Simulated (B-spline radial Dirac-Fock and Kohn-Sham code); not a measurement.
Lr¹⁰⁰⁺: scattering cross sections and density moments

System: the Lr¹⁰⁰⁺ ion in the configuration [He] 2s1.

Level of theory: relativistic Hartree-Fock (Dirac-Fock) wave functions, averaged over the configuration; an atomic code on a B-spline grid.

| Item | Value |
| --- | --- |
| Sum of ⟨r⟩ | 0.06810 bohr |
| Sum of ⟨r²⟩ | 0.002873 bohr² |
| Sum of ⟨1/r⟩ | 347.54 per bohr |
| Langevin diamagnetic susceptibility | -0.00228 × 10⁻⁶ cm³/mol |
| Lamb shielding (α²/3)Σ⟨1/r⟩ | 6169 ppm |

Coherent scattering is the Thomson cross section weighted by f₀², without anomalous dispersion; incoherent scattering is Klein-Nishina weighted by S. The Lamb formula is the non-relativistic shielding expression. Electron correlation is left out. A dash stands where the photon energy is too low for the impulse approximation behind that column.

| hν (keV) | coherent (b) | incoherent (b) | incoherent per electron (b) |
| --- | --- | --- | --- |
| 1 | 5.987 | – | – |
| 8.0478 | 5.969 | – | – |
| 10 | 5.960 | – | – |
| 17.4793 | 5.905 | – | – |
| 20 | 5.880 | – | – |
| 100 | 4.244 | – | – |
| 200 | 2.664 | – | – |
| 500 | 1.016 | 0.5859 | 0.195 |

Values without a named source are computed, but for edge energies of neutral atoms, which are taken from tables.
